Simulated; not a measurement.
Reactions of `N=C(Br)CF`.

Isolated molecules relaxed with PBE0-D4/def2-TZVP; ΔE leaves out vibrations. CCSD(T)/CBS is the MP2 limit (def2-TZVPP, def2-QZVPP) plus CCSD(T) − MP2 in def2-TZVPP, frozen cores. This one scheme is used for every species, atoms too. For atomizations the MP2-based limit and the directly extrapolated one differ by several kJ/mol either way, and by 10 to 25 for some Ge, Se and Sn compounds, so smaller differences from it don't rank the levels. DFT in def2-TZVPP. No spin–orbit coupling; open shells (•) take unrestricted orbitals. Spin–orbit coupling would lower the free atoms: a little for C, F; clearly for Br. def2 core potentials past Kr. Bonds to Br, I are less sure, by a few kJ/mol each and by 10 to 20 or more in all where they break to atoms, as the def2 sets lack core-valence functions. Scalar relativity is left out up to krypton. One conformer a species, not always the lowest.

| reaction | ωB97M-V (kJ/mol) | r2SCAN-D4 (kJ/mol) | ωB97X-V (kJ/mol) | HF/CBS(def2) (kJ/mol) | CCSD(T)/CBS(def2) (kJ/mol) |
| --- | --- | --- | --- | --- | --- |
| `N=C(Br)CF` + H₂O → `N=C(Br)CO` + H–F | -16 | -17 | -16 | -7 | -20 |
| `N=C(Br)CF` + `C[SiH2]O` → `C[SiH2]OCF` + `N=CBr` | 31 | 35 | 28 | 20 | 37 |
| `N=C(Br)CF` → Br• + 2 C• + F• + 3 H• + N• | 3005 | 3014 | 3004 | 2000 | 2997 |
| `N=C(Br)CF` + `CF` → `N=C(CF)CF` + HBr | -25 | -14 | -25 | -32 | -21 |
| `N=C(Br)CF` + H₂ → `N=CCF` + HBr | -56 | -43 | -57 | -88 | -55 |
| `N=C(Br)CF` + NH₃ → `N=C(N)Br` + `CF` | 3 | 0 | 0 | -4 | 10 |
| `N=C(Br)CF` + HI → `N=C(Br)I` + `CF` | 38 | 32 | 39 | 49 | 30 |
| `N=C(Br)CF` → `[CH]F` + `N=CBr` | 387 | 415 | 394 | 340 | 390 |
| `N=C(Br)CF` + `N=CF` → `F/C=N\CF` + `N=CBr` | 33 | 32 | 30 | 28 | 37 |

Largest T1 diagnostic: 0.018, for `[CH]F`.

Wall-clock times of runs on species here (2 to 12 atoms): PBE0-D4/def2-TZVPP single point (19 runs), 0.05 to 3.3 s each; wB97X-V/def2-TZVPP single point (19 runs), 0.15 to 8.5 s each; PBE0-D4/def2-TZVP relaxation (19 runs), 0.15 to 29 s each; PBE0-D4/def2-TZVP vibrational analysis (18 runs), 0.15 s to 2.8 min each. They ran on 2 to 4 threads of various AMD EPYC, Arm Neoverse and Intel Xeon processors (where recorded). Some hosts were shared, so the times are rough. The program was a development build.
